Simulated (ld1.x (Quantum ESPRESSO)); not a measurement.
# PBE ultrasoft dataset for dysprosium (Dy), fully relativistic all-electron reference.

```json
{
  "Element": "dysprosium (Dy)",
  "Generator": "ld1.x (Quantum ESPRESSO) 7.5",
  "Type": "ultrasoft",
  "Functional": "PBE",
  "Relativity": "fully relativistic",
  "Frozen core": "[Xe]",
  "Valence charge": "12",
  "Reference configuration": "4f10 5d0 6s1.75 6p0.25",
  "Partial waves": "6s (bound): rcut 1.80, rcutus 2.50 bohr; 6s channel at 0.05 Ry: rcut 1.80, rcutus 2.50 bohr; 6p (bound): rcut 3.65, rcutus 4.10 bohr; 6p channel at 3.15 Ry: rcut 3.65, rcutus 4.10 bohr; 5d (bound, empty): rcut 3.35, rcutus 3.65 bohr; 5d channel at 3.6 Ry: rcut 3.35, rcutus 3.65 bohr; 4f (bound): rcut 0.85, rcutus 1.20 bohr; 4f channel at 0.3 Ry: rcut 0.85, rcutus 1.20 bohr",
  "Local potential": "all-electron potential smoothed inside 1.60 bohr (lloc = -1)",
  "Core correction": "none",
  "Augmentation charge": "PSQ, inside the norm-conserving radii"
}
```

Open shells are filled in proportion to 2j + 1 (rel_dist='average').

All-electron outer shells of the reference configuration (PBE, scalar-relativistic, ld1.x):

| shell | level (eV) | outermost node (bohr) | outermost maximum (bohr) |
| --- | --- | --- | --- |
| 5s | -49.30 | 0.63 | 1.16 |
| 5p | -25.73 | 0.67 | 1.33 |
| 6s | -3.96 | 1.57 | 3.44 |
| 4f | -3.48 | – | 0.54 |
| 5d | -1.44 | 0.76 | 2.09 |
| 6p | -1.33 | 1.92 | 4.76 |

Does this generation succeed?

No. ld1.x (Quantum ESPRESSO) 7.5 stopped with "chargeps: negative rho": the pseudo-density turned negative during the self-consistent test, most likely because a state had been found with a wrong node count and its wave set to zero before. Before that it printed "Warning: n=1, l=0 expected 0 nodes, found 1".

Time and hardware: the calculation behind this lasted 0.93 s of wall time on one thread (processor not recorded).
